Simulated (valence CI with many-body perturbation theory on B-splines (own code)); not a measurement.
Values are calculated unless marked as measured or tabulated.
# Rn80+: magnetic and hyperfine properties of the levels

Method: valence CI with perturbative core correlation (CI+MBPT): four valence electrons over a frozen Dirac-Fock core [He], radial functions for each j: 11 s, 11 p, 10 d, 8 f, 5 g, 2 h, with the one-electron correlation potential Σ1, the two-electron term Σ2, the three-electron term Σ3, Breit, model QED; selected CI, second order for the rest, scaled by the run's own slope (own B-spline code, finite nucleus).

The last digits are not significant, and no measured levels were compared; by estimate large intervals hold to a few tenths of a per cent, small ones and those within an open d or f shell to about a per cent. Among the levels kept, up to 1100 cm⁻¹ of a level comes from second order outside the variational space, and about a tenth of that is noise between levels of different J, which matters for small intervals.

A/g_I is the dipole constant over the nuclear g factor μ/I (μ in nuclear magnetons, uniformly magnetised nucleus), B/Q the quadrupole constant per barn. Both hold the static response of the core; the bare values leave it out. Large factors of s and p1/2 electrons are usually good to 5 to 10 %; those of open d and f shells near neutrality can be off by tens of per cent, and small factors of p3/2, d and f electrons come from cancelling terms and can be off by a factor of two or in sign, in half-filled shells by more. B is blank for J = 1/2, where it vanishes, and for nearly pure S terms. Energies count from the lowest level. Levels with J = 0 are left out.

Levels are named by their leading jj configuration (3d3/2^4 stands for four electrons in 3d with j = 3/2), which in mixed levels can hold well under half, so a name can repeat and another be missing. Letters in brackets count levels of one name in rising energy.

```csv
Level,E (eV),g,A/g_I (MHz),A/g_I bare,B/Q (MHz/b),B/Q bare
(2s^2 2p1/2 2p3/2) J=1,2870,1.457,-2360000,-2310000,1410000,1410000
(2s^2 2p1/2 2p3/2) J=2,2888,1.115,5120000,5130000,2720000,2720000
(2s 2p1/2^2 2p3/2) J=2,3261,1.464,1.30e+07,1.29e+07,2750000,2750000
(2s 2p1/2^2 2p3/2) J=1,3369,1.109,-1.03e+07,-1.02e+07,1520000,1520000
(2s^2 2p3/2^2) J=2,5796,1.280,1390000,1420000,94000,94100
(2s 2p1/2 2p3/2^2) J=2 [a],6098,1.535,8990000,8940000,281000,281000
(2s 2p1/2 2p3/2^2) J=3,6145,1.277,1.17e+07,1.16e+07,-8220,-8270
(2s 2p1/2 2p3/2^2) J=1 [a],6257,1.291,-1.32e+07,-1.30e+07,-600000,-601000
(2s 2p1/2 2p3/2^2) J=2 [b],6264,1.029,-1110000,-1030000,-198000,-198000
(2s 2p1/2 2p3/2^2) J=1 [b],6270,1.268,3.14e+07,3.11e+07,368000,368000
(2p1/2^2 2p3/2^2) J=2,6677,1.288,1310000,1370000,90900,91000
(2s 2p3/2^3) J=2,9098,1.430,1.32e+07,1.31e+07,-2850000,-2860000
(2s 2p3/2^3) J=1,9205,1.134,-1.04e+07,-1.03e+07,-1290000,-1290000
(2p1/2 2p3/2^3) J=1,9572,1.457,-2460000,-2360000,-1400000,-1400000
(2p1/2 2p3/2^3) J=2,9590,1.108,5100000,5130000,-2900000,-2900000
(2s^2 2p1/2 3s) J=1,14960,1.285,1.52e+07,1.52e+07,-17500,-17500
(2s^2 2p1/2 3p1/2) J=1,15069,0.617,1.07e+07,1.07e+07,-4120,-4120
(2s 2p1/2^2 3s) J=1,15320,1.974,3.11e+07,3.08e+07,5220,5230
(2s 2p1/2^2 3p1/2) J=1,15443,1.307,2.66e+07,2.64e+07,-7240,-7250
(2s^2 2p1/2 3p3/2) J=2,15946,1.134,4420000,4420000,867000,868000
(2s^2 2p1/2 3p3/2) J=1,15947,1.492,-3540000,-3510000,438000,438000
(2s^2 2p1/2 3d3/2) J=2,16024,0.731,4310000,4290000,172000,173000
(2s^2 2p1/2 3d3/2) J=1,16052,0.823,-3800000,-3780000,79500,80000
(2s^2 2p1/2 3d5/2) J=2,16249,1.287,-1860000,-1850000,190000,191000
(2s^2 2p1/2 3d5/2) J=3,16255,1.083,2820000,2810000,166000,167000
(2s 2p1/2^2 3p3/2) J=2,16313,1.469,1.16e+07,1.15e+07,821000,822000
(2s 2p1/2^2 3p3/2) J=1,16318,1.145,-1.16e+07,-1.14e+07,442000,443000
(2s 2p1/2^2 3d3/2) J=1,16389,0.477,-1.18e+07,-1.17e+07,78900,79400
(2s 2p1/2^2 3d3/2) J=2,16395,1.086,1.22e+07,1.21e+07,153000,154000
(2s 2p1/2^2 3d5/2) J=3,16610,1.313,8140000,8060000,159000,160000
(2s 2p1/2^2 3d5/2) J=2,16630,1.039,-7900000,-7820000,130000,131000
```

The calculation behind this needed 1.8 min of wall time on one thread of Arm Neoverse V1. The host was shared, so the time is rough.
